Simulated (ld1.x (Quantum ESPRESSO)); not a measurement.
**Plane-wave convergence, TM potential for europium (Eu)**

| Quantity | Value |
| --- | --- |
| Element | europium |
| Generator | ld1.x (Quantum ESPRESSO) 7.5 |
| Type | norm-conserving Troullier–Martins (Kleinman–Bylander form) |
| Functional | PBE |
| Relativity | scalar-relativistic |
| Frozen core | [Kr] |
| Valence charge | 27 |
| Reference configuration | 4d10 4f6 5s2 5p6 5d0 6s0 6p0 (charge +3) |
| Partial waves | 5s (bound): rc 2.40 bohr; 5p (bound): rc 1.90 bohr; 4d (bound): rc 0.85 bohr; 4f (bound): rc 1.20 bohr |
| Local potential | all-electron potential smoothed inside 1.55 bohr (lloc = -1) |
| Core correction | a·sin(br)/r model core inside 0.55 bohr |

The pseudo-atom Hamiltonian at the reference potential is diagonalised in spherical Bessel functions j_l(qr) that vanish at 20 bohr, with q² up to the cutoff. All-electron valence levels (Ry): 5s -5.3567, 6s -1.6345, 5p -3.7433, 6p -1.2486, 4d -12.2300, 5d -1.8064, 4f -2.4327.

Q: How do the lowest levels (Ry) of each channel move with the cutoff, and are there ghosts?

A:

| cutoff (Ry) | s #1 | s #2 | s #3 | s #4 | p #1 | p #2 | d #1 | d #2 | d #3 | f #1 | f #2 | Σ f·Δε (mRy) |
| --- | --- | --- | --- | --- | --- | --- | --- | --- | --- | --- | --- | --- |
| 8 | -5.3422 | -1.7893 | -0.8393 | -0.4897 | -3.6559 | -1.2232 | -2.0800 | -0.8028 | -0.4573 | -0.7072 | -0.4186 | 112406.5 |
| 15 | -5.3524 | -1.9323 | -0.9845 | -0.5655 | -3.7186 | -1.2589 | -2.8832 | -0.9449 | -0.5080 | -0.7367 | -0.4331 | 103801.5 |
| 25 | -5.3561 | -2.5035 | -1.3753 | -0.6872 | -3.7368 | -1.2593 | -4.0225 | -1.1011 | -0.5595 | -0.7535 | -0.4415 | 92190.3 |
| 35 | -5.3566 | -2.9924 | -1.4780 | -0.7121 | -3.7424 | -1.2594 | -5.2971 | -1.2437 | -0.6046 | -0.7630 | -0.4464 | 79353.5 |
| 50 | -5.3566 | -3.1485 | -1.5006 | -0.7182 | -3.7428 | -1.2600 | -7.5085 | -1.4385 | -0.6623 | -0.7747 | -0.4524 | 57166.9 |
| 70 | -5.3566 | -3.1616 | -1.5026 | -0.7188 | -3.7433 | -1.2604 | -9.7400 | -1.5811 | -0.7012 | -0.8026 | -0.4668 | 34681.4 |
| 100 | -5.3566 | -3.1623 | -1.5028 | -0.7189 | -3.7433 | -1.2604 | -11.4776 | -1.6629 | -0.7221 | -1.0804 | -0.5710 | 15638.3 |
| 140 | -5.3566 | -3.1623 | -1.5028 | -0.7189 | -3.7433 | -1.2604 | -12.1333 | -1.6880 | -0.7284 | -2.0029 | -0.6570 | 3545.6 |
| 180 | -5.3566 | -3.1623 | -1.5028 | -0.7189 | -3.7433 | -1.2604 | -12.2213 | -1.6911 | -0.7291 | -2.3671 | -0.6687 | 480.7 |
| 260 | -5.3566 | -3.1623 | -1.5028 | -0.7189 | -3.7433 | -1.2604 | -12.2296 | -1.6914 | -0.7292 | -2.4321 | -0.6703 | 8.1 |
| 400 | -5.3566 | -3.1623 | -1.5028 | -0.7189 | -3.7433 | -1.2604 | -12.2301 | -1.6914 | -0.7292 | -2.4325 | -0.6704 | 0.0 |

Result: ghost state, extra bound levels that the all-electron valence spectrum of the same l lacks: s at -43.0 eV (a true bound ghost makes a file unfit for plane-wave use); 10 mRy is reached at 260 Ry and 1 mRy at over 300 Ry.

5 of 7 tests not solved or not reliable.

The calculation behind this took 4.1 s on one thread (processor not recorded).
